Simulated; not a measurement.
Vertical ionisation energy (eV) of eight silicon and germanium compounds: PBE beside PBE0, computed with an electronic-structure code for isolated molecules in the bases named; differences from unrounded values. The eight are the first of their class met in an unordered collection, after screening for sound electronic states; none was chosen by its value. Functionals give these values as differences of separate SCF runs (ΔSCF), EOM-CCSD as a root; each molecule has one DFT geometry for both levels.

```csv
molecule,basis,PBE0,PBE,difference
"C2H3ClF2Si, SMILES Cl[Si@@H](F)/C=C\F",def2-SVPD,10.65,10.30,-0.36
"ClH5O2Si2, SMILES O[SiH](O)[SiH2]Cl",def2-SVPD,10.12,9.72,-0.40
"C2H7ClGe, SMILES C[CH2][GeH2][Cl]",def2-SVPD,10.32,9.93,-0.39
"Cl2H4OSi2, SMILES [SiH3]O[SiH](Cl)Cl",def2-SVPD,11.05,10.42,-0.64
"C2H9NSi2, SMILES [SiH3]N1C[SiH2]C1",def2-TZVPD,8.18,8.08,-0.11
"C₃H₁₀OSi₂, SMILES [SiH2]([SiH2]C(=O)C)C",def2-SVPD,8.86,8.58,-0.28
"CH₉NOSi₃, SMILES [SiH3][C@H]1N[SiH2]O[SiH2]1",def2-SVPD,8.73,8.53,-0.20
"CH₉ClOSi₃, SMILES C[Si@@H](Cl)[SiH2][SiH2]O",def2-SVPD,9.44,9.08,-0.36
```

PBE lies below PBE0 in 8 and above it in 0 of the eight; the mean signed difference is -0.34 and the largest -0.64 eV.
